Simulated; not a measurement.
Task: The mean radii <r> (bohr) of the occupied orbitals of an atom or ion are listed with their occupations. Calculated with a radial shooting solver on a logarithmic mesh with Libxc functionals: non-relativistic Kohn-Sham, BLYP, spin-polarised, spherical densities, point nucleus.

orbital  occ.      <r>
1s down     1  0.01680
1s up       1  0.01680
2s up       1  0.07040
2s down     1  0.07040
2p up       3  0.05938
2p down     3  0.05938
3s up       1   0.1756
3s down     1   0.1756
3p up       3   0.1666
3p down     3   0.1666
3d up       5   0.1445
3d down     5   0.1445
4s up       1   0.3766
4s down     1   0.3766
4p up       3   0.3765
4p down     3   0.3765
4d up       5   0.3740
4d down     5   0.3740
4f up       7   0.3638
4f down     7   0.3637
5s up       1   0.7850
5s down     1   0.7850
5p up       3   0.8209
5p down     3   0.8210
5d up       5   0.9208
5d down     5   0.9206
6s up       1    1.721
6s down     1    1.716
6p up       3    1.918
6p down     3    1.914
6d up       1    2.660
7s up       1    4.096
7s down     1    4.144

Name the element and its charge. Open shells, if any, are filled with parallel spins first.

Result: Z = 90, thorium, charge +1: Th+ in [Rn] 6d1 7s2. The 1s radius gives Z: for a bare nucleus <r> = 1.5/Z, 0.01667 bohr for Z = 90, and screening makes it slightly larger (0.01680 here). The occupations add up to 89, and the charge is Z minus that.

Timing: the run behind this took 0.25 s of wall time on one thread of AMD EPYC 7R43. The host was shared, so the time is rough.
